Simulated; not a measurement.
Geometry optimisation, DFT PBE-D3(BJ), scalar-relativistic, plane waves, PAW.

Input file:

```yaml
crystal:
  lattice:
    - [7.74, 0.0, 0.0]
    - [-3.87, 6.703037, 0.0]
    - [0.0, 0.0, 15.9]
  atoms:
    - { symbol: Sn, position: [0.0, 0.0, 0.15408805] }
    - { symbol: Se, position: [0.33333333, 0.16666666, 0.24528302] }
    - { symbol: Se, position: [0.16666666, 0.33333331, 0.06289308] }
    - { symbol: Sn, position: [-1.0e-08, 0.49999997, 0.15408805] }
    - { symbol: Se, position: [0.33333331, 0.66666663, 0.24528302] }
    - { symbol: Se, position: [0.16666664, 0.83333329, 0.06289308] }
    - { symbol: Sn, position: [0.5, 0.0, 0.15408805] }
    - { symbol: Se, position: [0.83333333, 0.16666666, 0.24528302] }
    - { symbol: Se, position: [0.66666666, 0.33333331, 0.06289308] }
    - { symbol: Sn, position: [0.49999999, 0.49999997, 0.15408805] }
    - { symbol: Se, position: [0.83333331, 0.66666663, 0.24528302] }
    - { symbol: Se, position: [0.66666664, 0.83333329, 0.06289308] }
    - { symbol: Ga, position: [0.66666666, 0.33333331, 0.31446541], spin: 1.0 }
magnetization:
  spin_polarized: true
basis:
  ecutwfc: 420.0
kpoints:
  mp_grid: { grid: [2, 2, 1] }
hamiltonian:
  xc: pbe
  dispersion: d3bj
scf:
  occupations: { method: gaussian, width: 0.05 }
  lower_state_search: "off"
relax:
  f_tol: 0.03
  max_steps: 60
  adjacent_minimum: "off"
```

Run as:

```bash
$ dft run input.yaml --threads 4 --pin off --max-ram 10240MiB --backend cpu --events-out ev --progress --plain --runs-dir out
```

Problem. Where does it end, and by what steps?

Solution. The run converged. Limits of this set-up: coarse k mesh, slab without dipole correction. After 9 steps the energy has fallen by 1.706 eV; Ga13 moved furthest, 0.81 Å.

```json
{"step": "0", "energy less start (eV)": "0.0000", "largest force component (eV/Å)": "1.895", "accepted": "yes"}
{"step": "1", "energy less start (eV)": "-1.4100", "largest force component (eV/Å)": "0.727", "accepted": "yes"}
{"step": "2", "energy less start (eV)": "-1.5211", "largest force component (eV/Å)": "0.509", "accepted": "yes"}
{"step": "3", "energy less start (eV)": "-1.6232", "largest force component (eV/Å)": "0.340", "accepted": "yes"}
{"step": "4", "energy less start (eV)": "-1.6603", "largest force component (eV/Å)": "0.235", "accepted": "yes"}
{"step": "5", "energy less start (eV)": "-1.6750", "largest force component (eV/Å)": "0.142", "accepted": "yes"}
{"step": "6", "energy less start (eV)": "-1.6997", "largest force component (eV/Å)": "0.195", "accepted": "yes"}
{"step": "7", "energy less start (eV)": "-1.7048", "largest force component (eV/Å)": "0.070", "accepted": "yes"}
{"step": "8", "energy less start (eV)": "-1.7040", "largest force component (eV/Å)": "0.060", "accepted": "no"}
{"step": "9", "energy less start (eV)": "-1.7061", "largest force component (eV/Å)": "0.006", "accepted": "yes"}
```

```xyz
13
Lattice="7.7400 0.0000 0.0000 -3.8700 6.7030 0.0000 0.0000 0.0000 15.9000" Properties=species:S:1:pos:R:3
Sn 0.000 0.000 2.309
Se 1.959 1.131 4.004
Se 0.000 2.238 0.790
Sn -1.929 3.355 2.373
Se 0.000 4.469 3.971
Se -1.932 5.584 0.790
Sn 3.870 -0.007 2.373
Se 5.781 1.131 4.004
Se 3.870 2.234 0.810
Sn 1.929 3.355 2.373
Se 3.870 4.441 4.004
Se 1.932 5.584 0.790
Ga 3.870 2.234 5.808
```

Whether the end is a true minimum wasn't checked by a vibrational analysis.

The run took 54 s on 4 threads of Intel(R) Xeon(R) Platinum 8488C (Sapphire Rapids), on a shared host, peak memory 2 GiB.
